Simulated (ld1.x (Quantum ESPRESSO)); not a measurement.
# Configuration tests for protactinium (Pa) (ultrasoft)

- Element: Pa
- Generator: ld1.x (Quantum ESPRESSO) 7.5
- Type: ultrasoft
- Functional: LDA (PZ)
- Relativity: fully relativistic
- Frozen core: [Xe] 4f14 5d10
- Valence charge: 13
- Reference configuration: 5f2 6s2 6p6 6d1 7s1 7p0 (charge +1)
- Partial waves: 6s (bound): rcut 1.90, rcutus 2.20 bohr; 7s (bound): rcut 1.90, rcutus 2.20 bohr; 6p (bound): rcut 2.65, rcutus 3.50 bohr; 7p (bound, empty): rcut 2.65, rcutus 3.50 bohr; 6d (bound): rcut 3.45, rcutus 4.75 bohr; 6d channel at 0.4 Ry: rcut 3.45, rcutus 4.75 bohr; 5f (bound): rcut 1.30, rcutus 1.40 bohr; 5f channel at 0.05 Ry: rcut 1.30, rcutus 1.40 bohr
- Local potential: all-electron potential smoothed inside 1.45 bohr (lloc = -1)
- Core correction: a·sin(br)/r model core, default radius (core density twice the valence density)
- Augmentation charge: built from norm-conserving waves at rcut, not smoothed further

Open shells are filled in proportion to 2j + 1 (rel_dist='average').

Energies are relative to the spin-unpolarised reference configuration 5f2 6s2 6p6 6d1 7s1 7p0; without spin polarisation the order of configurations can differ from experiment. Not all tests gave a result: test run stopped at test 7 of 7 (negative rho), 3 before it not solved. Left out of the table: 5f2 6s2 6p6 6d1 7s0 7p0 (solver errors, printed error -684 eV); 5f1 6s2 6p6 6d0 7s0 7p0 (solver errors, printed error -510 eV); 5f2 6s2 6p6 6d0 7s2 7p1 (solver errors, printed error -2.0 eV).

Its overlap operator is not positive definite in a basis up to 400 Ry (lowest eigenvalue p3/2 -0.82), so the file is unfit for use: the generalised eigenproblem breaks down once the basis is large enough, and its test numbers describe a broken file.

```
  valence configuration  charge  ΔE all-electron (eV)  error AE − PS (meV)
5f2 6s2 6p6 6d1 7s2 7p0       0                -6.810                 -750
5f2 6s2 6p6 6d0 7s0 7p0      +3                30.177                +1180
5f2 6s2 6p6 6d2 7s1 7p0       0                -4.928                 +290
```

Levels in the configuration 5f2 6s2 6p6 6d2 7s1 7p0:

```tsv
level	all-electron (eV)	pseudo (eV)
5f j=5/2	-2.046	-2.366
5f j=7/2	-1.357	-1.669
6s j=1/2	-44.845	-45.118
6p j=1/2	-27.924	-28.199
6p j=3/2	-19.726	-19.983
6d j=3/2	-2.348	-2.555
6d j=5/2	-1.919	-2.120
7s j=1/2	-4.041	-3.327
```

These tests converged, but a pseudo level misses the all-electron one widely, so the file describes the atom poorly there or has found another state: 5f2 6s2 6p6 6d0 7s0 7p0: empty 7p by 2.5 eV.

A Bessel basis up to 400 Ry misses an occupied level by 1.16 Ry, so cutoffs and ghosts were not judged.  The potential misses its own reference levels by up to 1.0 eV.

Timing: the run behind this needed 9 s of wall time on one thread (processor not recorded).
